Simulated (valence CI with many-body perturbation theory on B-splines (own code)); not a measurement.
# Forbidden lines of Cm⁴⁵⁺

Computed by valence CI with perturbative core correlation (CI+MBPT): five valence electrons over a frozen Dirac-Fock core [Kr] 4d10, a basis of 7 s, 7 p, 7 d, 7 f, 4 g, 2 h functions for each j, with the one-electron correlation potential Σ1, the two-electron term Σ2, the three-electron term Σ3, Breit, model QED; selected CI, second order for the rest (own B-spline code, finite nucleus).

No measured spectrum was set against this ion. As an estimate, large intervals hold to a few tenths of a per cent, small ones and those within an open d or f shell to about a per cent. Among the levels kept, up to 530 cm⁻¹ of a level comes from second order outside the variational space, and about a tenth of that is noise between levels of different J, which matters for small intervals. Only levels of the ground parity were solved; by the run's estimate the other parity begins above the list, which can be wrong where configurations are misplaced.

Lines 51 to 100 of 120 in falling wavelength, among levels below 379490 cm⁻¹, chosen from the decays that carry over 1 % of a level's rate. Wavelengths and rates use the calculated energies. Electric multipoles are in the length gauge, E1 and E2 with the static RPA response of the core. Weak lines are less certain than strong ones. Lines between different terms over intervals too small for the method are left out, as are lines whose strength nearly cancels.

Levels are named by their leading jj configuration (3d3/2^4 stands for four electrons in 3d with j = 3/2), which in mixed levels can hold well under half, so a name can repeat and another be missing. Letters in brackets count levels of one name in rising energy.

| λ vac (nm) | Upper | Lower | Type | A (s⁻¹) | Branch % |
| --- | --- | --- | --- | --- | --- |
| 98.16 | (4f5/2^3 4f7/2^2) J=11/2 [a] | (4f5/2^4 4f7/2) J=11/2 [a] | M1 | 2.01e+04 | 35.6 |
| 98.07 | (4f5/2^3 4f7/2^2) J=13/2 [a] | (4f5/2^4 4f7/2) J=13/2 | M1 | 2.77e+04 | 62.7 |
| 93.07 | (4f5/2^3 4f7/2^2) J=13/2 [a] | (4f5/2^4 4f7/2) J=11/2 [a] | M1 | 1.59e+04 | 36.0 |
| 91.95 | (4f5/2^4 4f7/2) J=5/2 [b] | (4f5/2^4 4f7/2) J=7/2 [a] | M1 | 2.70e+03 | 15.8 |
| 91.06 | (4f5/2^4 4f7/2) J=7/2 [a] | (4f5/2^5) J=5/2 | M1 | 5.53e+04 | 100.0 |
| 90.33 | (4f5/2^3 4f7/2^2) J=5/2 [c] | (4f5/2^4 4f7/2) J=5/2 [b] | M1 | 2.55e+03 | 8.4 |
| 90.03 | (4f5/2^4 4f7/2) J=7/2 [c] | (4f5/2^4 4f7/2) J=9/2 [b] | M1 | 2.46e+03 | 22.3 |
| 89.61 | (4f5/2^4 4f7/2) J=3/2 [b] | (4f5/2^4 4f7/2) J=3/2 [a] | M1 | 5.17e+02 | 17.4 |
| 88.17 | (4f5/2^3 4f7/2^2) J=15/2 [a] | (4f5/2^4 4f7/2) J=15/2 | M1 | 4.37e+04 | 88.7 |
| 87.49 | (4f5/2^3 4f7/2^2) J=11/2 [b] | (4f5/2^4 4f7/2) J=9/2 [b] | M1 | 5.13e+03 | 25.0 |
| 87.06 | (4f5/2^3 4f7/2^2) J=7/2 [b] | (4f5/2^4 4f7/2) J=7/2 [b] | M1 | 4.97e+03 | 9.7 |
| 86.74 | (4f5/2^3 4f7/2^2) J=11/2 [a] | (4f5/2^4 4f7/2) J=9/2 [a] | M1 | 3.54e+04 | 62.7 |
| 84.39 | (4f5/2^4 4f7/2) J=3/2 [b] | (4f5/2^4 4f7/2) J=5/2 [a] | M1 | 3.43e+02 | 11.5 |
| 82.94 | (4f5/2^3 4f7/2^2) J=5/2 [b] | (4f5/2^4 4f7/2) J=7/2 [b] | M1 | 1.23e+04 | 16.7 |
| 82.12 | (4f5/2^4 4f7/2) J=5/2 [a] | (4f5/2^5) J=5/2 | M1 | 4.85e+04 | 100.0 |
| 81.77 | (4f5/2^3 4f7/2^2) J=9/2 [b] | (4f5/2^4 4f7/2) J=7/2 [b] | M1 | 1.74e+04 | 37.9 |
| 79.23 | (4f5/2^3 4f7/2^2) J=3/2 [a] | (4f5/2^4 4f7/2) J=1/2 | M1 | 4.73e+04 | 56.3 |
| 77.72 | (4f5/2^4 4f7/2) J=3/2 [a] | (4f5/2^5) J=5/2 | M1 | 2.92e+04 | 100.0 |
| 77.50 | (4f5/2^3 4f7/2^2) J=9/2 [c] | (4f5/2^4 4f7/2) J=7/2 [b] | M1 | 1.78e+04 | 58.8 |
| 77.10 | (4f5/2^3 4f7/2^2) J=5/2 [a] | (4f5/2^4 4f7/2) J=3/2 [a] | M1 | 3.02e+04 | 23.2 |
| 76.87 | (4f5/2^3 4f7/2^2) J=17/2 [a] | (4f5/2^4 4f7/2) J=15/2 | M1 | 3.91e+04 | 99.9 |
| 75.25 | (4f5/2^4 4f7/2) J=7/2 [c] | (4f5/2^4 4f7/2) J=7/2 [b] | M1 | 3.70e+03 | 33.5 |
| 75.09 | (4f5/2^3 4f7/2^2) J=1/2 | (4f5/2^4 4f7/2) J=1/2 | M1 | 1.32e+04 | 15.6 |
| 74.75 | (4f5/2^3 4f7/2^2) J=15/2 [b] | (4f5/2^4 4f7/2) J=13/2 | M1 | 2.55e+04 | 98.1 |
| 74.45 | (4f5/2^3 4f7/2^2) J=9/2 [b] | (4f5/2^4 4f7/2) J=11/2 [a] | M1 | 7.98e+02 | 1.7 |
| 73.20 | (4f5/2^3 4f7/2^2) J=5/2 [a] | (4f5/2^4 4f7/2) J=5/2 [a] | M1 | 5.93e+04 | 45.6 |
| 71.50 | (4f5/2^3 4f7/2^2) J=3/2 [a] | (4f5/2^4 4f7/2) J=3/2 [a] | M1 | 2.86e+04 | 34.0 |
| 71.28 | (4f5/2^3 4f7/2^2) J=7/2 [b] | (4f5/2^4 4f7/2) J=9/2 [a] | M1 | 3.57e+04 | 69.8 |
| 70.90 | (4f5/2^3 4f7/2^2) J=9/2 [c] | (4f5/2^4 4f7/2) J=11/2 [a] | M1 | 6.02e+03 | 19.9 |
| 70.27 | (4f5/2^4 4f7/2) J=1/2 | (4f5/2^5) J=5/2 | E2 | 3.83e+00 | 2.6 |
| 70.10 | (4f5/2^3 4f7/2^2) J=11/2 [b] | (4f5/2^4 4f7/2) J=13/2 | M1 | 2.74e+03 | 13.3 |
| 69.33 | (4f5/2^3 4f7/2^2) J=9/2 [a] | (4f5/2^4 4f7/2) J=7/2 [a] | M1 | 9.98e+04 | 89.9 |
| 68.86 | (4f5/2^3 4f7/2^2) J=13/2 [b] | (4f5/2^4 4f7/2) J=13/2 | M1 | 3.04e+03 | 12.1 |
| 68.14 | (4f5/2^3 4f7/2^2) J=3/2 [a] | (4f5/2^4 4f7/2) J=5/2 [a] | M1 | 6.43e+03 | 7.6 |
| 68.11 | (4f5/2^3 4f7/2^2) J=1/2 | (4f5/2^4 4f7/2) J=3/2 [a] | M1 | 7.14e+04 | 84.4 |
| 67.69 | (4f5/2^3 4f7/2^2) J=9/2 [b] | (4f5/2^4 4f7/2) J=9/2 [a] | M1 | 6.18e+03 | 13.5 |
| 67.51 | (4f5/2^3 4f7/2^2) J=11/2 [b] | (4f5/2^4 4f7/2) J=11/2 [a] | M1 | 7.90e+03 | 38.4 |
| 67.31 | (4f5/2^3 4f7/2^2) J=5/2 [a] | (4f5/2^4 4f7/2) J=7/2 [a] | M1 | 4.00e+04 | 30.7 |
| 67.26 | (4f5/2^3 4f7/2^2) J=13/2 [c] | (4f5/2^4 4f7/2) J=13/2 | M1 | 2.89e+03 | 11.3 |
| 66.61 | (4f5/2^3 4f7/2^2) J=5/2 [c] | (4f5/2^4 4f7/2) J=7/2 [b] | M1 | 7.48e+03 | 24.7 |
| 66.36 | (4f5/2^3 4f7/2^2) J=13/2 [b] | (4f5/2^4 4f7/2) J=11/2 [a] | M1 | 7.36e+03 | 29.2 |
| 64.87 | (4f5/2^3 4f7/2^2) J=13/2 [c] | (4f5/2^4 4f7/2) J=11/2 [a] | M1 | 9.84e+03 | 38.5 |
| 64.74 | (4f5/2^3 4f7/2^2) J=9/2 [c] | (4f5/2^4 4f7/2) J=9/2 [a] | M1 | 3.19e+03 | 10.5 |
| 64.46 | (4f5/2^3 4f7/2^2) J=7/2 [a] | (4f5/2^4 4f7/2) J=5/2 [a] | M1 | 5.73e+04 | 65.8 |
| 63.17 | (4f5/2^4 4f7/2) J=7/2 [c] | (4f5/2^4 4f7/2) J=9/2 [a] | M1 | 1.32e+02 | 1.2 |
| 61.91 | (4f5/2^3 4f7/2^2) J=11/2 [b] | (4f5/2^4 4f7/2) J=9/2 [a] | M1 | 2.62e+03 | 12.7 |
| 61.10 | (4f5/2^3 4f7/2^2) J=17/2 [b] | (4f5/2^4 4f7/2) J=15/2 | M1 | 2.65e+01 | 43.9 |
| 60.63 | (4f5/2^3 4f7/2^2) J=13/2 [b] | (4f5/2^4 4f7/2) J=15/2 | M1 | 1.39e+04 | 55.2 |
| 59.85 | (4f5/2^3 4f7/2^2) J=7/2 [a] | (4f5/2^4 4f7/2) J=7/2 [a] | M1 | 1.69e+04 | 19.4 |
| 59.38 | (4f5/2^3 4f7/2^2) J=13/2 [c] | (4f5/2^4 4f7/2) J=15/2 | M1 | 1.14e+04 | 44.7 |

The calculation behind this took 9.4 min on one thread of Arm Neoverse V1. The host was shared, so the time is rough.
